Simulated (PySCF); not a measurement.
How methods differ on the ionisation energy of U⁶⁸⁺

U⁶⁸⁺ [Ar] 3d6 [3d3/2^4 3d5/2^2, M_J = 4] → U⁶⁹⁺ [Ar] 3d5 [3d3/2^4 3d5/2^1, M_J = 5/2], as a difference of total energies. Calculation: PySCF 2.14, in an uncontracted even-tempered set (15 s from 24 bohr⁻², ratio 2.8; 13 p from 31 bohr⁻², ratio 2.8; 8 d from 31 bohr⁻², ratio 2.8; 3 f from 100 bohr⁻², ratio 3); the two-component X2C-1e Hamiltonian. Correlated levels: [Ne] frozen; the 72 highest virtual spinors dropped. "Screened" scales the spin-orbit matrix elements by Boettger's factors to mimic the two-electron term; Breit and QED terms are absent.

| method | ionisation energy (eV) |
| --- | --- |
| GHF (spin-free) | 8147.5 |
| GMP2 (spin-free) | 8148.5 |
| GHF (screened spin-orbit) | 8091.3 |
| GMP2 (screened spin-orbit) | 8091.0 |

Breit and QED terms and the two-electron picture change are absent.

The spin-free rows relax to the high-spin LS determinant and lack the spin-orbit shift.

The labels give the starting determinants; with spin-orbit coupling the two ends relaxed to ⟨J²⟩ = 20.00, ⟨L²⟩ = 13.88, ⟨S²⟩ = 2.74 and ⟨J²⟩ = 8.75, ⟨L²⟩ = 7.24, ⟨S²⟩ = 2.65.

For comparison: 8090 ± 50 eV (theoretical estimate listed by NIST; NIST Atomic Spectra Database, ionization energies).
